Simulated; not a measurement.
Values are calculated unless marked as measured or tabulated.
Task: Coulomb parameter of the 5f shell of the mendelevium ion Md3+ in the model configuration [Rn] 5f11 6d1, as a second difference U = [E(n + 0.25) + E(n - 0.25) - 2 E(n)] / (0.25)^2 with all orbitals relaxed. "Bare": the charge of the atom changes with n. "Screened": the 6d shell takes up the change at fixed total charge, which measures U(5f,5f) + U(6d,6d) - 2 U(5f,6d). Code: a radial shooting solver on a logarithmic mesh with Libxc functionals. Model: Dirac Kohn-Sham, PBEsol, spin-unpolarised, spherical densities, finite nucleus; open shells are shared between the two j in proportion to 2j + 1; Fermi nuclear charge, rms radius 5.89 fm (estimated from 0.836 A^(1/3) + 0.57 fm). Estimate both.

Result: U(bare) = 16.450 eV, U(screened by 6d) = 3.347 eV.

Time and hardware: 5 timed runs behind this took 0.28 s of wall time each, on one thread (processor not recorded).
